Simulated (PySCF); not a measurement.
Species: C3H12B2F2N2.
SMILES with atom numbers: `[CH3:1][CH2:2][CH2:3][B@-:4]1([F:5])[NH2+:6][B@@H-:7]([F:8])[NH2+:9]1` (hydrogens: H10, H11, H12 on C1; H13, H14 on C2; H15, H16 on C3; H17, H18 on N6; H19 on B7; H20, H21 on N9)

Structure used (PBE0-D3(BJ)/def2-SVP), in Å, numbered top down from 1:
```xyz
21
C3H12B2F2N2 angstrom
C     -2.7866   -0.8443   -0.0146
C     -1.2715   -0.7046   -0.0362
C     -0.7794    0.7222    0.1923
B      0.7981    0.9690    0.1995
F      1.1939    2.2879    0.3599
N      1.5870    0.3299   -1.0458
B      2.2272   -0.7220   -0.0333
F      3.6024   -0.6451   -0.0431
N      1.6184    0.0428    1.2258
H     -3.2536   -0.2087   -0.7841
H     -3.2001   -0.5328    0.9581
H     -3.1068   -1.8817   -0.1978
H     -0.8383   -1.3837    0.7207
H     -0.8930   -1.0878   -1.0014
H     -1.2167    1.3889   -0.5744
H     -1.1791    1.0987    1.1528
H      2.2824    0.9752   -1.4209
H      1.0346   -0.0440   -1.8123
H      1.7509   -1.8361   -0.1673
H      2.3255    0.5767    1.7314
H      1.0850   -0.5112    1.8899
```

The calculation used PySCF 2.14.0, PBE0-D3(BJ)/def2-SVP geometry optimisation, gas phase.

Masses are those of the commonest isotopes; rigid-rotor values at the optimised geometry. The values belong to one conformer with, in the numbering `[CH3:1][CH2:2][CH2:3][B@-:4]1([F:5])[NH2+:6][B@@H-:7]([F:8])[NH2+:9]1`, C1–C2–C3–B4 180°, C2–C3–B4–F5 178°, C3–B4–N6–B7 -110°, B4–N6–B7–F8 -121°, N6–B7–N9–B4 8°, C3–B4–N9–B7 110°.

Problem. Give the principal moments of inertia and the rotational constants in GHz.

Solution. Ia = 209.39, Ib = 551.19, Ic = 653.58 u·Å²; 505379 MHz·u·Å²/I gives 2414, 916.9 and 773.3 MHz, that is A = 2.4136, B = 0.9169, C = 0.7733 GHz.

Problem. Classify the top.

Solution. An asymmetric top: κ = (2 × 916.9 − 2414 − 773.3)/(2414 − 773.3) = -0.82.

Problem. Is it planar, by Δ = Ic − Ia − Ib?

Solution. Not planar: Δ = Ic − Ia − Ib = -107.00 u·Å². For a rigid frame Δ = −2 Σ m c², so Σ m c² = 53.50 u·Å² lies off the ab plane: 16.78 from hydrogen and 36.72 from heavier atoms. The atom farthest from that plane is 1.88 Å away.

Problem. Give the other two planar moments, Paa and Pbb, and the rms extents of the mass along the axes.

Solution. Paa = Σ m a² = (Ib + Ic − Ia)/2 = 497.69 and Pbb = Σ m b² = (Ia + Ic − Ib)/2 = 155.88 u·Å². With the mass M = 136.12 u, the rms extents √(P/M) along a, b and c are 1.91, 1.07, 0.63 Å.

Problem. List the rotational levels J(Ka,Kc) to J = 2 (MHz).

Solution. Above 0(0,0):
J = 1: 1(0,1) 1690, 1(1,1) 3187, 1(1,0) 3331
J = 2: 2(0,2) 5061, 2(1,2) 6424, 2(1,1) 6854, 2(2,1) 11345, 2(2,0) 11355

Problem. Which types of transition are allowed, and where do some lines up to J = 3 fall?

Solution. The dipole components are |μa| = 1.18 D, |μb| = 0.37 D, |μc| = 0.02 D. Intensities carry the squares of the components, which stand as 1.00 : 0.10 : 0.00 (a : b : c). Some lines, for components of 0.1 D or more:

| type | branch | J(Ka,Kc) | MHz | lower level (cm⁻¹) |
| --- | --- | --- | --- | --- |
| a | Q | 3(1,2) ← 3(1,3) | 861 | 0.376 |
| b | Q | 1(1,0) ← 1(0,1) | 1640 | 0.056 |
| a | R | 1(0,1) ← 0(0,0) | 1690 | 0.000 |
| b | R | 2(0,2) ← 1(1,1) | 1874 | 0.106 |
| b | R | 1(1,1) ← 0(0,0) | 3187 | 0.000 |
| a | R | 2(1,2) ← 1(1,1) | 3237 | 0.106 |
| a | R | 2(0,2) ← 1(0,1) | 3370 | 0.056 |
| a | R | 2(1,1) ← 1(1,0) | 3524 | 0.111 |
| b | R | 3(0,3) ← 2(1,2) | 3668 | 0.214 |
| b | Q | 2(2,0) ← 2(1,1) | 4500 | 0.229 |
| b | R | 2(1,2) ← 1(0,1) | 4733 | 0.056 |
| a | R | 3(1,3) ← 2(1,2) | 4849 | 0.214 |
| b | Q | 2(2,1) ← 2(1,2) | 4921 | 0.214 |
| a | R | 3(0,3) ← 2(0,2) | 5031 | 0.169 |
| a | R | 3(2,1) ← 2(2,0) | 5109 | 0.379 |
| b | Q | 3(2,2) ← 3(1,3) | 5143 | 0.376 |
| a | R | 3(1,2) ← 2(1,1) | 5279 | 0.229 |
| b | R | 3(1,3) ← 2(0,2) | 6212 | 0.169 |
| b | Q | 3(3,0) ← 3(2,1) | 7800 | 0.549 |
| b | Q | 3(3,1) ← 3(2,2) | 7849 | 0.548 |
| b | R | 2(2,0) ← 1(1,1) | 8168 | 0.106 |
| b | R | 3(2,2) ← 2(1,1) | 9561 | 0.229 |
| b | R | 3(3,1) ← 2(2,0) | 12909 | 0.379 |
| b | R | 3(3,0) ← 2(2,1) | 12920 | 0.378 |

Whether it is a minimum is left open (no frequencies). Constants of a rigid frame at the computed geometry: no zero-point averaging, no centrifugal distortion. A rigid rotor knows nothing of internal rotation, which can split or shift real lines. Quadrupole hyperfine structure (11B, 14N) is left out.

The PBE0-D3(BJ)/def2-SVP geometry optimisation behind this (21 atoms in its input) took 85 s of wall time on one thread (processor not recorded).
